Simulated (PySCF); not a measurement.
H$_{3}$AlF$_{2}$S (SMILES S.[F][AlH][F]), singlet, geometry from GFN2-xTB (such geometries of metal compounds can be far from the true shape); DF-MP2/def2-SVP in PySCF.

A correct input:

PySCF was given this input:
```python
from pyscf import gto, scf, mp

mol = gto.Mole()
mol.atom = '''
    Al    0.299229   -0.607966   -0.635772
    H    -0.212924   -2.015694   -0.686163
    F     1.738864   -0.319848    0.138334
    F    -0.227453    0.496343   -1.749853
    S    -1.039392    0.402439    1.279795
    H    -0.005410    0.283263    2.110709
    H    -0.644061    1.608518    0.867445
'''
mol.basis = 'def2-svp'
mol.charge = 0
mol.spin = 0
mol.verbose = 4
mol.build()

mf = scf.RHF(mol)
mf = mf.density_fit(auxbasis='def2-universal-jkfit')
mf.kernel()

pt = mp.MP2(mf, frozen=12)
pt.kernel()
print('E(MP2) = %.10f' % pt.e_tot)
```

It converges to -840.45305 Eh.

Edit:
```diff
 pt.kernel()
-print('E(MP2) = %.10f' % pt.e_tot)
+print('E(MP2) = %.10f' % pt.e_corr)
```

Problem. Predict the outcome of the edited job.

Solution. pt.e_corr was printed as the total energy. The run ends without an error and prints the correlation energy, -0.58364 Eh, under the name of the total, which is -840.45305 Eh.

Edit:
```diff
-pt = mp.MP2(mf, frozen=12)
-pt.kernel()
+pt = mp.MP2(mf)
+pt.kernel(12)
 print('E(MP2) = %.10f' % pt.e_tot)
```

Problem. Predict the outcome of the edited job.

Solution. The core count was passed to kernel() in place of the constructor. The run ends without an error, but with the wrong result: -840.47695 Eh against -840.45305 Eh for the correct input (-15.00 kcal/mol). Signs: MP2 correlation energy -0.6075 Eh in place of -0.5836 Eh.

Edit:
```diff
-pt = mp.MP2(mf, frozen=12)
+pt = mp.MP2(mf, frozen=[1, 2, 3, 4, 5, 6, 7, 8, 9, 10, 11, 12])
 pt.kernel()
```

Problem. What happens when this is run?

Solution. The frozen orbitals were listed from 1, but PySCF counts from 0. The run ends without an error, but with the wrong result: -840.39862 Eh against -840.45305 Eh for the correct input (34.16 kcal/mol). Signs: MP2 correlation energy -0.5292 Eh in place of -0.5836 Eh.

Edit:
```diff
-pt = mp.MP2(mf, frozen=12)
+pt = mf.MP2(frozen=12)
 pt.kernel()
```

Problem. Predict the outcome of the edited job.

Solution. frozen was passed through mf.MP2(...) on a density-fitted mean field. The run ends without an error, but with the wrong result: -840.47695 Eh against -840.45305 Eh for the correct input (-15.00 kcal/mol). Signs: MP2 correlation energy -0.6075 Eh in place of -0.5836 Eh.
